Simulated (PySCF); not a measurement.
Working out the ionisation energy of Rn²⁺

Rn²⁺ [Xe] 4f14 5d10 6s2 6p4 (3P) → Rn³⁺ [Xe] 4f14 5d10 6s2 6p3 (4S). Computed with PySCF 2.14 in x2c-TZVPPall with one added diffuse shell each of s, p, d, f type (12s8p7d4f, 99 functions), with the spin-free X2C one-electron Hamiltonian (Gaussian nucleus). Frozen: [Xe] 4f14 5d10. Energies in hartree (1 hartree = 27.21139 eV):

```tsv
part	Rn²⁺ (lower)	Rn³⁺ (upper)
UHF	-23554.963026	-23553.950601
CCSD correlation	-0.090823	-0.063382
(T)	-0.001951	-0.001219
```

What does Hartree-Fock give?

(-23553.950601) − (-23554.963026) = 1.012425 hartree = 27.549 eV.

What do CCSD and CCSD(T) give?

The CCSD correlation energies differ by 0.027441 hartree = 0.747 eV and the triples by 0.000732 hartree = 0.020 eV, so CCSD gives 28.296 eV and CCSD(T) 28.316 eV.

Reference: 29.4 ± 1 eV (semi-empirical (NIST evaluation); NIST Atomic Spectra Database, ionization energies), between the lowest levels; spin-orbit coupling is absent from the calculation.

What remains against the reference includes basis incompleteness, the frozen core and higher excitations.
